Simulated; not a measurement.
**Worked example: the barrier**

An elementary step of CH₅AlClN, singlet (CH₅AlClN ([CH3][NH][AlH][Cl]) → CH₅N ([CH3][NH2]) + AlCl (still joined by a long Al–N bond); bonds formed: N2–H4; bonds broken: Al1–H4; bonds weakened to dative contacts: Al1–N2). “Start” is the structure reached by relaxing down from the saddle towards the reactants; PBE0-D4/def2-TZVP structures. The saddle:

| atom | x (Å) | y (Å) | z (Å) |
| --- | --- | --- | --- |
| Al1 | -1.5309 | 0.7290 | -1.0254 |
| N2 | -0.4431 | -0.4267 | -0.0252 |
| C3 | 0.8395 | -0.2892 | 0.6529 |
| H4 | -0.7453 | -0.6996 | -1.4974 |
| Cl5 | -0.7149 | 2.6948 | -0.8519 |
| H6 | -0.9238 | -1.2816 | 0.2437 |
| H7 | 1.3396 | 0.6093 | 0.2911 |
| H8 | 0.6948 | -0.1819 | 1.7329 |
| H9 | 1.4841 | -1.1539 | 0.4792 |

Basis: def2-TZVPP and def2-QZVPP; cores frozen in the correlated methods.

Energies in eV:

| quantity | saddle | start |
| --- | --- | --- |
| Hartree–Fock, triple zeta (X = 3) | -21678.56400 | -21682.27362 |
| Hartree–Fock, quadruple zeta (X = 4) | -21679.23582 | -21682.94776 |
| MP2 correlation, X = 3 | -18.70345 | -17.81962 |
| MP2 correlation, X = 4 | -20.12685 | -19.24163 |
| CCSD(T) correlation, X = 3 | -20.68020 | -19.74249 |

(1) Work out the barrier at the basis limit: extrapolate Hartree–Fock as E(X) = E∞ + A exp(−7.88 √X) and the MP2 correlation as E(X) = E∞ + B X^−2.97 (the exponents that Neese and Valeev fitted for def2-TZVPP and QZVPP), then add CCSD(T) − MP2 in triple zeta.

The T1 diagnostic stays at or below 0.015. The restricted Hartree–Fock reference is unstable towards an unrestricted one at one or more of these structures. A large double-excitation amplitude points to some diradical character; no triplet was computed.

Results:

(1) Each step is linear, so take the differences first (saddle − start): Hartree–Fock 3.70962 (X = 3) and 3.71194 (X = 4); MP2 correlation -0.88383 and -0.88522; CCSD(T) correlation -0.93771.
Two points give E∞ = E(4) + w [E(4) − E(3)], with w = 1/(exp(7.88 (2 − √3)) − 1) = 0.1377 for Hartree–Fock and w = 1/((4/3)^2.97 − 1) = 0.7407 for the correlation.
Hartree–Fock: 3.71194 + 0.1377 × 0.00232 = 3.7123 eV.
MP2 correlation: -0.88522 + 0.7407 × (-0.00139) = -0.8862 eV.
CCSD(T) − MP2: -0.93771 − (-0.88383) = -0.0539 eV.
Sum: 3.7123 + (-0.8862) + (-0.0539) = 2.7722 eV, or 63.93 kcal/mol. Plain CCSD(T) in triple zeta gives 2.7719 eV, so the larger basis shifts the result by 0.0003 eV.

Labels in which every atom is bracketed show which atoms are joined, not bond orders.

For scale, one of the runs: CCSD(T)/def2-TZVPP, 216 basis functions, launched by `dft run in.yaml --threads 4 --pin off --events-out ev --progress --plain --max-ram 9574MiB`. Hardware: 4 CPU threads of an Intel Xeon, shared host. Wall time 74 s; peak host memory 3 GiB.
